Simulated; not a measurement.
Reaction (formal exchange of groups at a B–C bond): `CB(C)C[SiH3]` + BH₃ → `BB(C)C` + `C[SiH3]`

Calculated with an electronic-structure code (gas phase, PBE0-D4/def2-TZVP geometries, no zero-point term in ΔE). CCSD(T)/CBS is the MP2 limit (def2-TZVPP, def2-QZVPP) plus CCSD(T) − MP2 in def2-TZVPP, frozen cores. This one scheme is used for every species. Functionals use def2-TZVPP. B3LYP here is the variant with VWN-RPA as its local correlation; programs differ in this. One conformer a species, not always the lowest.

```
             level  ΔE (kcal/mol)  difference from CCSD(T)/CBS
       LDA (SPW92)            3.6                         -3.4
           BLYP-D4            4.9                         -2.1
         r2SCAN-D4            4.9                         -2.1
           PBE0-D4            5.2                         -1.8
          B3LYP-D4            5.7                         -1.3
        r2SCAN0-D4            5.9                         -1.1
      CAM-B3LYP-D4            5.9                         -1.1
           ωB97M-V            6.9                         -0.1
            B2PLYP            5.5                         -1.5
              PBE0            3.8                         -3.2
         CAM-B3LYP            4.5                         -2.5
           LC-ωPBE            4.6                         -2.4
       HF/def2-SVP            6.4                         -0.6
      MP2/def2-SVP            9.0                          2.0
SCS-MP2/def2-TZVPP            8.4                          1.4
CCSD(T)/def2-TZVPP            7.4                          0.4
       CCSD(T)/CBS            7.0                            0
```

Largest T1 diagnostic among the species: 0.011.

In def2-TZVPP, CCSD(T) changes the Hartree–Fock value by +1.3 kcal/mol (the triples alone add +0.4 kcal/mol) and MP2 changes it by +3.0 kcal/mol. The D4 term adds +2.3 kcal/mol with B3LYP and +1.4 kcal/mol with PBE0; it sums over pairs of atoms, weighted by their polarisabilities, and B3LYP, whose exchange is more repulsive, gets the larger term.

CCSD(T)/CBS has its own doubt, a few kJ/mol and more with outer-core shells, so smaller differences from it don't rank the levels.

Wall times of runs on species here (4 to 16 atoms): BLYP-D4/def2-TZVPP single point (4 runs), 0.55 to 3.1 s each on 2 to 4 threads; CCSD(T)/def2-SVP single point (4 runs), 0.3 to 9.5 s each on 2 to 4 threads; r2SCAN0-D4/def2-TZVPP single point (4 runs), 0.7 to 7 s each on 2 to 4 threads; CCSD(T)/def2-QZVPP single point, 4.6 s on 2 threads; PBE0-D4/def2-TZVP relaxation (4 runs), 2 s to 2.2 min each on 2 to 4 threads; CCSD(T)/def2-TZVPP single point (4 runs), 0.85 s to 19 min each on 2 to 4 threads. They ran on Arm Neoverse V1 or Arm Neoverse V2 (where recorded). Some hosts were shared with other jobs. The program was a development build.
